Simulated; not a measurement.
Results at the PBE0-D4/def2-TZVP geometry: LUMO energy (PBE0/def2-TZVPP) -0.43 eV; size of the dipole moment (PBE/def2-TZVPP) 1.76 D; LUMO energy (B3LYP/def2-TZVPP) -0.60 eV.

Each molecule was computed in one conformer, which needn't be the lowest.

(1) Which molecule gave them?
A. `BSC(O)O`
B. `Cl[CH2][GaH][SeH]`
C. `B[SiH2]C(=N)O`
D. `CS[SiH2][SiH2]N`

Answers

(1) D. The others give `BSC(O)O`: -1.29, 1.28, -1.49; `B[SiH2]C(=N)O`: -2.47, 1.81, -2.68; `Cl[CH2][GaH][SeH]`: -1.41, 1.78, -1.65.

B3LYP here is the variant with VWN-RPA as its local correlation; programs differ in this.

Wall times of runs on species here: PBE0-D4/def2-TZVP relaxation (4 runs), 25 to 92 s each. They ran on 2 to 4 threads of various AMD EPYC, Arm Neoverse and Intel Xeon processors, plus one NVIDIA H100 GPU for one of the runs. Shared hosts and GPUs; development build.
